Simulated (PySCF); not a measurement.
Geometries of 3 isomers of CH8BPSi, from PBE0-D3(BJ)/def2-SVP geometry optimisation, gas phase in PySCF 2.14.0. One conformer each, no zero-point energy, no frequencies.

Problem. Which is lowest in electronic energy at this level?
A.
```xyz
12
angstrom
B      2.639    0.529    0.351
P      0.881    0.734    0.880
Si    -0.422   -0.479   -0.490
C     -2.188   -0.483    0.142
H      3.030   -0.584    0.093
H      3.406    1.460    0.400
H      0.524    2.090    0.653
H     -0.382    0.031   -1.895
H      0.178   -1.847   -0.452
H     -2.230   -0.863    1.174
H     -2.821   -1.123   -0.493
H     -2.612    0.533    0.130
```
B.
```xyz
12
angstrom
C     -2.193   -0.264   -0.461
B     -0.893   -0.084    0.384
P      0.425    1.215    0.064
Si     2.332    0.060    0.311
H     -2.300    0.406   -1.326
H     -2.224   -1.308   -0.822
H     -3.082   -0.162    0.186
H     -0.732   -0.742    1.391
H      0.370    1.436   -1.341
H      2.457   -1.115   -0.604
H      3.493    0.968    0.071
H      2.349   -0.412    1.727
```
C.
```xyz
12
angstrom
Si    -1.846    0.113    0.254
C     -0.300   -0.982    0.131
B      0.786   -0.219   -0.669
P      1.999    0.999    0.116
H     -2.332    0.497   -1.105
H     -2.931   -0.638    0.957
H     -1.542    1.355    1.026
H     -0.638   -1.891   -0.395
H     -0.023   -1.236    1.167
H      0.757   -0.222   -1.880
H      3.159    0.786   -0.675
H      2.412    0.320    1.295
```

Solution. B. That is `CBP[SiH3]`, 2.8 kcal/mol below the next.

| SMILES | atoms numbered as above | E (Eh) | relative (kcal/mol) | relative (kJ/mol) | dipole (D) |
| --- | --- | --- | --- | --- | --- |
| CBP[SiH3] | [CH3:1][BH:2][PH:3][SiH3:4] | -698.03126 | 0.0 | 0.0 | 1.08 |
| BP[SiH2]C | [BH2:1][PH:2][SiH2:3][CH3:4] | -698.02673 | 2.8 | 11.9 | 1.81 |
| [SiH3]CBP | [SiH3:1][CH2:2][BH:3][PH2:4] | -698.02172 | 6.0 | 25.1 | 1.35 |

As drawn, the highest has an Si–C bond, which the lowest lacks.

Timing: 3 timed runs behind this (PBE0-D3(BJ)/def2-SVP geometry optimisation; inputs of 12 atoms) took 20 to 56 s of wall time each, on one thread (processor not recorded).
